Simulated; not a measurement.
Reactions of `O[SiH]([SiH3])[GeH3]`.

Gas-phase electronic energies from the program, PBE0-D4/def2-TZVP geometries. CCSD(T)/CBS adds triple-zeta CCSD(T) − MP2 to the extrapolated MP2 energy (def2 sets, frozen cores). This one scheme is used for every species. Functionals use def2-TZVPP. B3LYP here is the variant with VWN-RPA as its local correlation; programs differ in this. Elements past krypton have def2 core potentials. For Ge, In, Se, Te outer-core shells are correlated without core-valence functions, which leaves a few kJ/mol of doubt a bond. Scalar relativity is left out up to krypton. One conformer a species, not always the lowest.

| reaction | CCSD(T)/CBS(def2) (kJ/mol) |
| --- | --- |
| `O[SiH]([SiH3])[GeH3]` + H₂Se → `O[SiH]([SiH3])[SeH]` + GeH₄ | -60 |
| `O[SiH]([SiH3])[GeH3]` + `OC(O)F` → `OC(F)[O][GeH3]` + `O[SiH2][SiH3]` | ? |
| `O[SiH]([SiH3])[GeH3]` + `CC#CO` → `CC#C[O][GeH3]` + `O[SiH2][SiH3]` | -17 |
| `O[SiH]([SiH3])[GeH3]` + CH₃OH → `CO[SiH](O)[SiH3]` + GeH₄ | ? |
| `O[SiH]([SiH3])[GeH3]` + H₂Te → `O[SiH]([SiH3])[TeH]` + GeH₄ | -60 |
| `O[SiH]([SiH3])[GeH3]` + `[NH2][InH][OH]` → `[OH][InH][NH][SiH3]` + `O[SiH2][GeH3]` | -61 |
| `O[SiH]([SiH3])[GeH3]` + `NC#CO` → `NC#C[O][GeH3]` + `O[SiH2][SiH3]` | ? |
| `O[SiH]([SiH3])[GeH3]` + `OCBCl` → `ClBC[O][GeH3]` + `O[SiH2][SiH3]` | 5 |
| `O[SiH]([SiH3])[GeH3]` + `NC(O)O` → `OC(O)N[SiH3]` + `O[SiH2][GeH3]` | -37 |
| `O[SiH]([SiH3])[GeH3]` + `CC=C=N` → `CC([SiH3])=C=N` + `O[SiH2][GeH3]` | -18 |

Task: Fill in the missing values. (Best estimate.)

Result: Computed: `O[SiH]([SiH3])[GeH3]` + `OC(O)F` → `OC(F)[O][GeH3]` + `O[SiH2][SiH3]`: -13.9 kJ/mol; `O[SiH]([SiH3])[GeH3]` + CH₃OH → `CO[SiH](O)[SiH3]` + GeH₄: -95.0 kJ/mol; `O[SiH]([SiH3])[GeH3]` + `NC#CO` → `NC#C[O][GeH3]` + `O[SiH2][SiH3]`: -12.7 kJ/mol.

Largest T1 diagnostic: 0.016, for `[NH2][InH][OH]`.

Wall-clock times of runs on species here (3 to 13 atoms): PBE0-D4/def2-TZVPP single point (24 runs), 0.25 to 7 s each on 2 to 4 threads; PBE0-D4/def2-TZVP relaxation (24 runs), 1.4 to 76 s each on 2 to 4 threads; CCSD(T)/def2-TZVPP single point (24 runs), 0.75 s to 5.9 min each on 2 to 4 threads, plus one NVIDIA H100 GPU for 2 of the runs; PBE0-D4/def2-TZVP vibrational analysis (17 runs), 1.5 s to 4.1 min each on 2 to 4 threads. They ran on various AMD EPYC, Arm Neoverse and Intel Xeon processors (where recorded). Some hosts and some GPUs were shared with other jobs. The program was a development build.
